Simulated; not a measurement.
Compare A (`NC#[C][GeH3]`) with its isomer B (`[CH3][GeH2][C]#N`).

Calculated with an electronic-structure code (gas phase, PBE0-D4/def2-TZVP geometries, no zero-point term in ΔE). CCSD(T)/CBS adds triple-zeta CCSD(T) − MP2 to the extrapolated MP2 energy (def2 sets, frozen cores). Functionals use def2-TZVPP. B3LYP here is the variant with VWN-RPA as its local correlation; programs differ in this. For Ge outer-core shells are correlated without core-valence functions, which leaves a few kJ/mol of doubt a bond. Scalar relativity is left out up to krypton. Each species was taken in one conformer, which may not be the lowest.

A:

```xyz
9

N     0.486   -1.733    1.699
C     0.220   -0.798    0.780
C    -0.055    0.070   -0.019
Ge   -0.484    1.426   -1.254
H     0.217   -2.675    1.455
H     1.400   -1.684    2.122
H    -0.617    0.821   -2.661
H    -1.809    2.103   -0.870
H     0.642    2.471   -1.251
```

B:

```xyz
9

C    -0.180   -1.244   -0.381
Ge   -0.495    0.565    0.250
C     1.213    1.465    0.316
N     2.243    1.978    0.345
H     0.271   -1.219   -1.372
H    -1.125   -1.786   -0.434
H     0.491   -1.765    0.302
H    -1.051    0.615    1.677
H    -1.367    1.390   -0.704
```

Problem. Which isomer does CCSD(T)/CBS put lower? Give the gap. (Best estimate.)

Solution. The calculation gave: B, by 179.2 kJ/mol.

Problem. Give E(B) − E(A) in kJ/mol with PBE-D4, HF/def2-TZVPP, B3LYP-D4, MP2/def2-TZVPP, ωB97M-V, CCSD(T)/def2-TZVPP, CCSD(T)/def2-SVP. (An estimate is asked.)

Solution. Computed: PBE-D4 -157.7, HF/def2-TZVPP -182.3, B3LYP-D4 -166.4, MP2/def2-TZVPP -187.3, ωB97M-V -174.3, CCSD(T)/def2-TZVPP -187.2, CCSD(T)/def2-SVP -184.9. None reverses the order clearly.

Problem. Does the order hold for the free energy at 298.15 K (harmonic terms from PBE0-D4)? (Estimate.)

Solution. The calculation gave: Yes: G(B) − G(A) = -171.6 kJ/mol, for one conformer each. Modes under 60 cm⁻¹, often nearly free rotors, make the harmonic entropy too high.

Largest T1 diagnostic: 0.012.

In def2-TZVPP, CCSD(T) changes the Hartree–Fock value by −4.8 kJ/mol (the triples alone add +0.0 kJ/mol) and MP2 changes it by −5.0 kJ/mol. At CCSD(T), def2-SVP lies −5.6 kJ/mol from the extrapolated value and def2-TZVPP −7.9 kJ/mol.

Wall times of runs on species here (9 atoms): PBE-D4/def2-TZVPP single point (2 runs), 3.1 to 3.8 s each; B3LYP-D4/def2-TZVPP single point (2 runs), 5.5 to 8.1 s each; CCSD(T)/def2-SVP single point (2 runs), 7 to 12 s each; wB97M-V/def2-TZVPP single point (2 runs), 15 to 18 s each; PBE0-D4/def2-TZVP relaxation (2 runs), 23 to 29 s each; PBE0-D4/def2-TZVP vibrational analysis (2 runs), 2.7 to 4.5 min each. They ran on 2 threads of Arm Neoverse V1 (where recorded). Some hosts were shared, so the times are rough. The program was a development build.
